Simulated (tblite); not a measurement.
Species: C₄H₁₀BNO₂.
Numbering: `[CH3:1][O:2][B:3]([O:4][CH3:5])[C@@H:6]1[CH2:7][NH:8]1` (hydrogens: H9, H10, H11 on C1; H12, H13, H14 on C5; H15 on C6; H16, H17 on C7; H18 on N8)

Computed with GFN2-xTB (tblite), gas phase: Langevin dynamics at 400 K from the optimised GFN2-xTB geometry, time step 0.5 fs, friction 0.01 fs⁻¹, 2000 steps. Over the second half of the run the saved frames average 333 K.

The optimised geometry, where the run starts:
```
atom  x, y, z in Å
C1      0.373    2.496    0.513
O2     -0.369    1.298    0.491
B3      0.168    0.100    0.150
O4      1.480    0.058   -0.196
C5      2.195   -1.068   -0.631
C6     -0.840   -1.119    0.194
C7     -2.164   -0.994   -0.483
N8     -2.082   -0.987    0.950
H9      0.786    2.653    1.512
H10     1.190    2.464   -0.209
H11    -0.309    3.313    0.271
H12     2.489   -0.918   -1.673
H13     3.096   -1.160   -0.019
H14     1.611   -1.987   -0.555
H15    -0.451   -2.133    0.248
H16    -2.615   -1.880   -0.909
H17    -2.385   -0.074   -1.012
H18    -2.184   -0.056    1.345
```

t = 100 fs, T = 238 K, E(pot) 0.536 eV above the start
```
atom  x, y, z in Å  |  force x, y, z in eV/Å
C1      0.397    2.243    1.157   -0.943  -0.825   0.408
O2     -0.392    1.149    0.716    0.338  -1.373   0.220
B3      0.148   -0.035    0.205   -0.074   2.083   0.143
O4      1.436    0.013   -0.213    0.152  -0.905   0.859
C5      2.084   -1.055   -0.901   -0.990   1.086  -0.249
C6     -0.883   -1.155    0.005   -1.304  -0.702   0.817
C7     -2.183   -0.955   -0.684   -0.061  -0.137   0.905
N8     -2.198   -1.175    0.749    1.133  -0.336  -1.023
H9      1.021    1.944    2.024   -0.218   0.254  -0.531
H10     0.966    2.538    0.307    0.719   0.690  -0.274
H11    -0.383    2.949    1.452    0.518   0.403   0.061
H12     1.894   -0.770   -1.898   -0.167  -0.123  -1.845
H13     3.129   -0.967   -0.796    1.183  -0.095   0.758
H14     1.708   -2.056   -0.776   -0.169  -0.193   0.648
H15    -0.520   -2.172   -0.055    0.144  -0.228  -0.133
H16    -2.524   -1.819   -1.204   -0.432  -0.451  -0.459
H17    -2.467   -0.028   -1.144    0.086   0.442   0.112
H18    -2.352   -0.403    1.385    0.083   0.410  -0.416
```

t = 250 fs, T = 338 K, E(pot) 0.740 eV above the start
```
atom  x, y, z in Å  |  force x, y, z in eV/Å
C1      0.314    1.817    1.690   -1.913  -1.796  -0.864
O2     -0.496    0.898    0.872    0.295  -1.014   0.560
B3      0.041   -0.210    0.246   -0.010   0.859   0.020
O4      1.361   -0.114    0.000    1.045  -0.465  -0.483
C5      2.012   -0.820   -1.032    0.935   0.621  -0.650
C6     -0.832   -1.419   -0.254    1.196  -0.052  -0.966
C7     -2.172   -1.190   -0.831   -0.650   2.016  -1.661
N8     -2.036   -1.760    0.430   -0.788  -0.839   1.223
H9      0.497    1.294    2.625   -0.001   0.137   0.270
H10     1.251    1.948    1.188    0.173   0.814  -0.224
H11    -0.478    2.558    1.785    1.040   0.815   0.258
H12     1.322   -1.161   -1.799   -0.174   0.060  -0.058
H13     2.740   -0.106   -1.521   -0.660  -0.515   0.458
H14     2.605   -1.690   -0.729   -0.220   0.153   0.521
H15    -0.361   -2.299   -0.739    0.051   0.465   0.613
H16    -2.469   -1.828   -1.617   -0.359  -0.670  -0.748
H17    -2.548   -0.141   -0.978    0.358  -0.904   0.337
H18    -2.217   -1.010    1.053   -0.319   0.314   1.396
```

t = 375 fs, T = 352 K, E(pot) 0.805 eV above the start
```
atom  x, y, z in Å  |  force x, y, z in eV/Å
C1      0.230    1.454    1.785    0.890   1.319   0.014
O2     -0.141    0.339    1.097   -0.956  -0.653   0.016
B3      0.452   -0.442    0.212    0.660  -0.907  -0.951
O4      1.566   -0.016   -0.487   -0.349  -0.099   0.099
C5      2.681   -0.796   -0.809    1.152  -0.178   0.184
C6     -0.381   -1.792   -0.080    0.046   1.256  -0.575
C7     -1.804   -1.356   -0.371   -0.268   1.099  -2.135
N8     -1.542   -2.077    0.757    1.279  -1.115   2.523
H9      1.306    1.501    1.985    0.087  -0.265   0.132
H10     0.031    2.391    1.241   -0.348  -0.195  -0.009
H11    -0.324    1.416    2.708   -0.153   0.341   0.532
H12     2.511   -1.902   -0.695    0.140   1.032  -0.198
H13     3.184   -0.559   -1.786   -1.197  -0.201   0.371
H14     3.446   -0.437   -0.092    0.028  -0.669   0.083
H15     0.065   -2.585   -0.676   -0.438  -0.085   0.175
H16    -2.334   -1.882   -1.153   -0.138  -0.004  -0.112
H17    -2.050   -0.293   -0.275    0.039  -0.270  -0.319
H18    -1.425   -1.448    1.556   -0.476  -0.406   0.171
```

t = 625 fs, T = 284 K, E(pot) 0.717 eV above the start
```
atom  x, y, z in Å  |  force x, y, z in eV/Å
C1      0.039    1.641    1.657   -1.388  -0.280   0.413
O2     -0.359    0.326    1.290    0.752  -0.290   0.314
B3      0.375   -0.486    0.454   -2.246  -1.189   0.697
O4      1.500   -0.076   -0.043    0.960   1.574   0.506
C5      2.223   -0.477   -1.130    2.146  -0.386   0.419
C6     -0.341   -1.929    0.110    2.204   0.711  -1.062
C7     -1.732   -1.815   -0.346   -0.832  -2.279   0.851
N8     -1.330   -2.425    0.987   -1.742   0.621  -0.999
H9     -0.856    2.100    2.096   -0.147   0.055  -0.303
H10     0.770    1.757    2.441    0.695  -0.674   0.030
H11     0.326    2.159    0.777    0.437   0.647  -0.690
H12     1.581   -0.741   -1.925   -0.519  -0.092  -1.164
H13     2.915    0.373   -1.346   -0.434  -0.645  -0.322
H14     2.854   -1.376   -0.889   -0.347   0.539  -0.116
H15     0.322   -2.675   -0.412   -0.695   0.378   0.756
H16    -2.324   -2.576   -0.922    1.168   0.724   0.161
H17    -2.122   -0.831   -0.440   -0.481   0.551   0.410
H18    -1.603   -1.805    1.745    0.469   0.034   0.102
```

t = 775 fs, T = 295 K, E(pot) 0.737 eV above the start
```
atom  x, y, z in Å  |  force x, y, z in eV/Å
C1      0.033    1.559    1.565   -0.167   0.905   0.723
O2     -0.479    0.361    1.098    0.103  -1.117  -0.459
B3      0.157   -0.454    0.208    2.016   1.714  -0.549
O4      1.326    0.047   -0.399   -0.287  -0.965  -0.088
C5      2.219   -0.875   -1.001    2.538   0.340   0.955
C6     -0.274   -1.911    0.043   -0.879  -0.182   0.365
C7     -1.767   -2.071   -0.006   -1.199   1.087  -1.071
N8     -1.088   -2.281    1.187    0.221  -1.747   1.405
H9     -0.647    1.856    2.381    0.355  -0.055   0.086
H10     1.084    1.528    1.938   -0.667  -0.250  -0.377
H11    -0.067    2.334    0.815    0.287   0.211  -0.376
H12     3.236   -0.380   -1.119   -1.201   0.373  -0.480
H13     2.594   -1.623   -0.256   -1.126  -0.169  -0.445
H14     1.962   -1.333   -1.962   -0.436   0.237   0.466
H15     0.391   -2.704   -0.287   -0.323   0.063  -0.147
H16    -2.258   -2.939   -0.484    0.420   0.663   0.288
H17    -2.312   -1.071   -0.053    0.294  -1.382  -0.435
H18    -1.210   -1.569    1.888    0.049   0.272   0.141
```

t = 800 fs
```
atom  x, y, z in Å
C1     -0.125    1.620    1.416
O2     -0.537    0.381    0.982
B3      0.232   -0.373    0.173
O4      1.451    0.018   -0.359
C5      2.302   -0.898   -1.035
C6     -0.271   -1.843    0.165
C7     -1.706   -2.167   -0.022
N8     -1.086   -2.263    1.278
H9     -0.947    2.057    2.052
H10     0.740    1.602    2.001
H11     0.070    2.284    0.650
H12     3.341   -0.499   -1.092
H13     2.411   -1.842   -0.502
H14     1.991   -1.113   -2.088
H15     0.345   -2.644   -0.207
H16    -1.942   -3.192   -0.440
H17    -2.452   -1.421   -0.227
H18    -1.332   -1.533    1.929
```

Problem. Estimate the potential energy and the forces of this last frame.

Solution. 0.457 eV above the start.

| atom | Fx (eV/Å) | Fy (eV/Å) | Fz (eV/Å) |
| --- | --- | --- | --- |
| C1 | -2.146 | 0.664 | 1.619 |
| O2 | 0.251 | -0.141 | -0.355 |
| B3 | 0.873 | -0.361 | -0.087 |
| O4 | -0.172 | -0.281 | -0.103 |
| C5 | 0.581 | 0.129 | -0.465 |
| C6 | -0.187 | -0.255 | -0.660 |
| C7 | -0.466 | -1.565 | 0.126 |
| N8 | -0.387 | -0.819 | -0.033 |
| H9 | 0.500 | -0.370 | -0.471 |
| H10 | 1.474 | -0.458 | 1.092 |
| H11 | 0.228 | 1.366 | -1.946 |
| H12 | -0.730 | 0.279 | 0.112 |
| H13 | -0.320 | -0.076 | 0.070 |
| H14 | -0.113 | 0.258 | 0.775 |
| H15 | 0.450 | -0.209 | 0.048 |
| H16 | 0.185 | 1.270 | 0.331 |
| H17 | -0.007 | 0.234 | -0.023 |
| H18 | -0.014 | 0.335 | -0.029 |

The bond farthest from its length at the start is C1–H11 (1.033 against 1.091 Å), and half the difference of its two atoms' forces along it is +1.77 eV/Å (positive lengthens). The largest atomic force is 2.77 eV/Å.

The cost below is that of the whole dynamics run. Time: 11 s wall; peak memory 0.24 GiB. Hardware: an Arm Neoverse V1 with one thread, no GPU (shared host).
